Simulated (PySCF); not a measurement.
Someone meant to run CASSCF(8,9)/STO-3G (PySCF) on H₄BFGeO (SMILES O[B](F)[GeH3]), singlet, at a GFN2-xTB geometry.

Here is a job for PySCF.
```python
from pyscf import gto, scf, mcscf
import numpy

mol = gto.M(
    atom='''
B     0.002356   -0.848642    0.566504
F    -0.934482   -1.793674    0.426280
Ge   -0.004712    0.827441   -0.552945
H     0.144868    0.594583   -2.020200
H    -1.260646    1.630297   -0.468675
H     1.082758    1.785482   -0.211062
O     0.954917   -1.032875    1.466931
H     0.943033   -1.839194    1.989707
''',
    basis='sto-3g',
    charge=0,
    spin=0,
    verbose=4,
)

mf = scf.RHF(mol)
mf.kernel()
mc = mcscf.CASSCF(mf, 9, 8)
mc.fix_spin_(ss=0.0)
mc.max_cycle_macro = 1
mc.kernel()
occ = numpy.linalg.eigvalsh(mc.fcisolver.make_rdm1(mc.ci, mc.ncas, mc.nelecas))[::-1]
ss = mc.fcisolver.spin_square(mc.ci, mc.ncas, mc.nelecas)[0]
print('natural occupations', occ.round(4), ' <S^2>', round(ss, 4))
```

The log (banner, timings and long lists left out):

```
CAS (4e+4e, 9o), ncore = 25, nvir = 3
max_cycle_macro = 1
max_cycle_micro = 4
conv_tol = 1e-07
conv_tol_grad = None
orbital rotation max_stepsize = 0.02
orbital rotation threshold for CI restart = 0.01
augmented hessian ah_max_cycle = 30
augmented hessian ah_conv_tol = 1e-12
augmented hessian ah_linear dependence = 1e-14
augmented hessian ah_level shift = 1e-08
augmented hessian ah_start_tol = 2.5
augmented hessian ah_start_cycle = 3
augmented hessian ah_grad_trust_region = 3
kf_trust_region = 3
kf_interval = 4
ci_response_space = 4
ci_grad_trust_region = 3
with_dep4 0
natorb = False
canonicalization = True
sorting_mo_energy = False
ao2mo_level = 2
internal_rotation = False
******** <class 'pyscf.fci.addons.SpinPenaltyFCISolver'> ********
max. cycles = 50
conv_tol = 1e-08
davidson only = True
linear dependence = 1e-12
level shift = 0.001
max iter space = 12
nroots = 1
pspace_size = 400
spin = None
CASCI E = -2250.48921498511  S^2 = 0.0000000
Set conv_tol_grad to 0.000316228
macro iter   1 ( 21 JK    4 micro), CASSCF E = -2250.49576942995  dE = -6.55444485e-03  S^2 = 0.0000000
               |grad[o]|=0.0318  |grad[c]|=0.0138  |ddm|=0.0171  |maxRot[o]|=0.253
1-step CASSCF not converged,   1 macro ( 21 JK   4 micro) steps
CASSCF canonicalization
Density matrix diagonal elements [1.98720231 1.98366853 1.97900988 1.98598806 0.01785317 0.01123322
 0.00917041 0.01392776 0.01194668]
CASSCF energy = -2250.49576942995
CASCI E = -2250.49576942995  E(CI) = -10.6880060677900  S^2 = 0.0000000
natural occupations [1.988  1.987  1.9827 1.9785 0.0208 0.016  0.0107 0.0101 0.0062]  <S^2> 0.0
```

Q: Diagnose this run.

A: max_cycle_macro is too small. The run doesn't converge: `1-step CASSCF not converged,   1 macro ( 21 JK   4 micro) steps`. Mend: leave the default.
```diff
 mc.fix_spin_(ss=0.0)
-mc.max_cycle_macro = 1
 mc.kernel()
```
The mended run converges to -2250.51249 Eh.
